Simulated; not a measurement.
The numbers below are computed, except where a source is named.
Problem. U+, 91 electrons, occupied as [Rn] 5f3 6d1 7s1 (not the ground configuration). Code: a radial shooting solver on a logarithmic mesh with Libxc functionals. Model: Dirac Kohn-Sham, PBE, spin-unpolarised, spherical densities, finite nucleus; open shells fill j = l - 1/2 first; Fermi nuclear charge, rms radius 5.8571 fm. Some entries of the table are withheld. Estimate them.

orbital  occ.  eigenvalue (hartree)  <r^2> (bohr^2)
1s1/2       2             -4250.096       0.0002621
2s1/2       2             -793.9871        0.003861
2p1/2       2             -766.4562        0.002657
2p3/2       4             -625.8283        0.003822
3s1/2       2             -200.5778         0.02497
3p1/2       2             -187.8716         0.02241
3p3/2       4             -155.4728         0.02853
3d3/2       4             -135.0386             (1)
3d5/2       6             -128.4626             (2)
4s1/2       2             -51.24915          0.1158
4p1/2       2             -45.48755          0.1155
4p3/2       4             -37.04198          0.1430
4d3/2       4                   (3)          0.1425
4d5/2       6                   (4)          0.1513
4f5/2       6             -14.06277          0.1453
4f7/2       8             -13.65802          0.1496
5s1/2       2             -11.53247          0.4993
5p1/2       2              -9.29196          0.5426
5p3/2       4              -7.29727          0.6727
5d3/2       4              -4.00139          0.8568
5d5/2       6              -3.70562          0.9134
6s1/2       2              -1.95759           2.438
6p1/2       2              -1.31207             (5)
6p3/2       4              -0.98771             (6)
5f5/2       3                   (7)           2.696
7s1/2       1              -0.33825           16.02
5f7/2       0                   (8)           2.899
6d3/2       1              -0.29800           9.784
6d5/2       0              -0.27678           10.79

Solution. 
(1) 3d3/2 <r^2> (bohr^2): 0.02141
(2) 3d5/2 <r^2> (bohr^2): 0.02304
(3) 4d3/2 eigenvalue (hartree): -27.78232
(4) 4d5/2 eigenvalue (hartree): -26.22836
(5) 6p1/2 <r^2> (bohr^2): 3.070
(6) 6p3/2 <r^2> (bohr^2): 4.020
(7) 5f5/2 eigenvalue (hartree): -0.34588
(8) 5f7/2 eigenvalue (hartree): -0.31543

Time and hardware: the run behind this took 0.28 s of wall time on one thread of Arm Neoverse N1. The host was shared with other jobs.
